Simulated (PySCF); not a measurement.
Spectra and structures to be paired. The calculation used PySCF 2.14.0, density-fitted response routines, TDDFT B3LYP/def2-SVPD, vertical, gas phase, core orbitals frozen in the response. Geometries: PBE0-D3(BJ)/def2-SVP; one conformer of each isolated species. Triplets are in the Tamm–Dancoff approximation. Relativistic effects are left out although some hold elements past zinc. Ions are computed without counter-ions or solvent.

A. `CC(C)[N+](=O)[O-]`
B. `S[Si](Cl)(Cl)Cl`
C. `[H][Ge]([H])([CH3])[N]=C=O`
D. `C[C+]1CCCC[C@H]1F`
E. `[C@H]1(CCC(C1)=C)NC=O`

Lowest singlet levels (six at most, fewer where fewer were computed) with oscillator strengths:

1. 287 nm (f 0.000); 270 nm (f 0.000); 176 nm (f 0.022); 176 nm (f 0.097); 170 nm (f 0.040); 159 nm (f 0.012); T1 3.78 eV
2. 288 nm (f 0.017); 271 nm (f 0.006); 258 nm (f 0.041); 240 nm (f 0.048); 228 nm (f 0.016); 212 nm (f 0.055); T1 3.82 eV
3. 218 nm (f 0.006); 198 nm (f 0.009); 182 nm (f 0.007); 180 nm (f 0.003); 174 nm (f 0.000); 171 nm (f 0.022); T1 5.32 eV
4. 220 nm (f 0.002); 208 nm (f 0.071); 198 nm (f 0.013); 197 nm (f 0.027); 191 nm (f 0.091); 188 nm (f 0.066); T1 4.16 eV
5. 177 nm (f 0.003); 177 nm (f 0.010); 174 nm (f 0.001); 174 nm (f 0.030); 169 nm (f 0.011); 167 nm (f 0.007); T1 6.55 eV

Problem. Which spectrum belongs to which structure?

Solution. 1 = A, 2 = D, 3 = B, 4 = E, 5 = C.
- A: S1 at 4.32 eV, HOMO→LUMO (96%); Löwdin shares by element: HOMO oxygen 84%, nitrogen 5%, carbon 5% or more; LUMO oxygen 56%, nitrogen 38%; HOMO -8.43 and LUMO -2.15 eV; point group Cs, 2 of its 6 listed states under f = 0.0005.
- B: S1 at 5.68 eV, HOMO→LUMO (91%); Löwdin shares by element: HOMO sulfur 74%, chlorine 14% or more, hydrogen 6%; LUMO chlorine 40% or more, sulfur 25%, silicon 20%; HOMO -8.05 and LUMO -1.24 eV; point group Cs, 1 of its 6 listed states under f = 0.0005.
- C: S1 at 7.01 eV, HOMO-1→LUMO (68%), HOMO-1→LUMO+1 (19%); Löwdin shares by element: HOMO nitrogen 37%, oxygen 27%, carbon 23%; LUMO germanium 38%, carbon 17% or more, hydrogen 15% or more (atoms not listed hold the other 30%); HOMO -8.02 and LUMO -0.10 eV.
- D: S1 at 4.31 eV, HOMO→LUMO (74%), HOMO-1→LUMO (12%), HOMO-2→LUMO (11%); Löwdin shares by element: HOMO carbon 39% or more, fluorine 13% (atoms not listed hold the other 47%); LUMO carbon 71% or more (atoms not listed hold the other 29%); HOMO -13.86 and LUMO -8.47 eV.
- E: S1 at 5.62 eV, HOMO-1→LUMO+2 (66%), HOMO-1→LUMO (27%); Löwdin shares by element: HOMO carbon 44% or more, nitrogen 16%, oxygen 9% (atoms not listed hold the other 31%); LUMO carbon 57% or more, hydrogen 6% or more (atoms not listed hold the other 37%); HOMO -7.06 and LUMO -0.50 eV.
A and D have S1 within 0.02 eV of each other; their strongest listed levels stand at 7.05 eV (f 0.097) and 5.85 eV (f 0.055).
B and E have S1 within 0.06 eV of each other; their strongest listed levels stand at 7.27 eV (f 0.022) and 6.50 eV (f 0.091).

Timing: 5 timed runs behind this (TDDFT B3LYP/def2-SVPD; inputs of 6 to 20 atoms) needed 15 s to 13 min of wall time each (median 5.1 min), on one thread of AMD EPYC (where recorded). Some hosts were shared with other jobs, which can slow a run.
